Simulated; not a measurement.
The numbers below are computed, except where a source is named.
Species: Er4+. Configuration: [Xe] 4f10 (the NIST ground configuration). Level of theory: scalar-relativistic Kohn-Sham, PBE, spin-unpolarised, spherical densities, point nucleus (a radial shooting solver on a logarithmic mesh with Libxc functionals).

Normalised radial functions P(r) = r R(r), r in bohr:

r	3d	5p
0.001463	0.0001	0.0024
0.001936	0.0001	0.0038
0.002541	0.0003	0.0061
0.003362	0.0007	0.0097
0.004449	0.0014	0.0155
0.005839	0.0030	0.0242
0.007726	0.0064	0.0379
0.01014	0.0133	0.0575
0.01342	0.0277	0.0861
0.01761	0.0557	0.1230
0.0233	0.1114	0.1684
0.03059	0.2113	0.2123
0.04047	0.3904	0.2400
0.05312	0.6694	0.2235
0.07029	1.0812	0.1322
0.09226	1.5693	-0.0354
0.1221	2.0411	-0.2380
0.1615	2.2776	-0.3448
0.212	2.1083	-0.2248
0.2805	1.5380	0.1274
0.3682	0.8524	0.4596
0.4872	0.3229	0.4518
0.6395	0.0810	0.0101
0.8461	0.0111	-0.6050
1.111	0.0008	-0.9663
1.469	0.0000	-0.9125
1.929	0.0000	-0.5836
2.552	0.0000	-0.2454
3.35	0.0000	-0.0660
4.432	0.0000	-0.0091

3d: eigenvalue -1453.5 eV, 0 radial nodes, <r> = 0.204 bohr, 90 % of the charge inside 0.317 bohr. 5p: eigenvalue -71.492 eV, 3 radial nodes at r = 0.0878, 0.257, 0.642 bohr, <r> = 1.38 bohr, 90 % of the charge inside 2.00 bohr.

Time and hardware: the run behind this needed 0.21 s of wall time on one thread (processor not recorded).
